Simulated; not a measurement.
The numbers below are computed, except where a source is named.
The plutonium ion Pu82+, configuration [Ne] 3s2. Code: a radial shooting solver on a logarithmic mesh with Libxc functionals. Model: non-relativistic Kohn-Sham, PBE, spin-polarised, spherical densities, point nucleus; relativity is left out, which matters for an element this heavy.

Radial electron density D(r) = 4 pi r^2 rho(r):

```
   r/bohr * D(r) (the largest magnitude, 142, reaches the edge; | marks zero)
0.0005973 |*
0.0007413 |*
  0.00092 | *
 0.001142 |  *
 0.001417 |    *
 0.001759 |      *
 0.002183 |        *
 0.002709 |            *
 0.003362 |                 *
 0.004173 |                      *
 0.005179 |                             *
 0.006428 |                                   *
 0.007978 |                                         *
 0.009901 |                                             *
  0.01229 |                                             *
  0.01525 |                                           *
  0.01893 |                                       *
  0.02349 |                                      *
  0.02916 |                                         *
  0.03618 |                                                *
  0.04491 |                                                      *
  0.05618 |                                                  *
  0.06973 |                                    *
  0.08654 |                    *
   0.1074 |          *
   0.1333 |       *
   0.1654 |      *
   0.2053 |  *
   0.2548 |*
   0.3163 *
   0.3925 *
   0.4872 *
```

D(r) has 2 maxima, at r = 0.0114, 0.0471 bohr, and minima at 0.0228 bohr, inside which lie 2.06 electrons.

The calculation behind this took 0.08 s of wall time on one thread (processor not recorded).
